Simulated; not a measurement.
The numbers below are computed, except where a source is named.
Fr21+, configuration [Kr] 4d10 4f14 5s2 5p4.

Code: a radial shooting solver on a logarithmic mesh with Libxc functionals. Model: scalar-relativistic Kohn-Sham, PBEsol, spin-polarised, spherical densities, finite nucleus; open shells are filled with parallel spins first (spin-orbit coupling, left out, can overturn this in heavy ions); Fermi nuclear charge, rms radius 5.6951 fm.

Energy parts (hartree):
part                       energy
total                 -24077.8264
kinetic                27716.9457
electron-nucleus      -59279.5188
Hartree                 7887.7984
exchange-correlation    -403.0517

Orbitals (lengths in bohr, moments of r in powers of bohr; r(90%) holds 90 % of the orbital's charge):
orbital  occ.  eigenvalue (hartree)  r(90%)
1s up       1             -3740.176  0.0273
1s down     1             -3740.156  0.0273
2s up       1             -699.1873  0.0970
2s down     1             -699.1765  0.0970
2p up       3             -594.2484  0.0934
2p down     3             -594.2323  0.0934
3s up       1             -185.8002   0.235
3s down     1             -185.7875   0.235
3p up       3             -156.1970   0.244
3p down     3             -156.1830   0.244
3d up       5             -128.2565   0.229
3d down     5             -128.2428   0.229
4s up       1             -58.03535   0.499
4s down     1             -58.01340   0.499
4p up       3             -48.28916   0.539
4p down     3             -48.26525   0.538
4d up       5             -37.72631   0.573
4d down     5             -37.69839   0.572
4f up       7             -26.26103   0.600
4f down     7             -26.22870   0.599
5s up       1             -24.28510   0.983
5s down     1             -24.14255   0.983
5p up       3             -21.00558    1.07
5p down     1             -20.85386    1.07

The highest occupied level is 5p down at -567.46 eV. The spin density at the nucleus is -36.85 e/bohr^3 (1s -13.39, 2s 3.65, 3s 4.32, 4s 1.04, 5s -32.47).

Run time: the calculation behind this took 0.27 s (wall time) on one thread (processor not recorded).
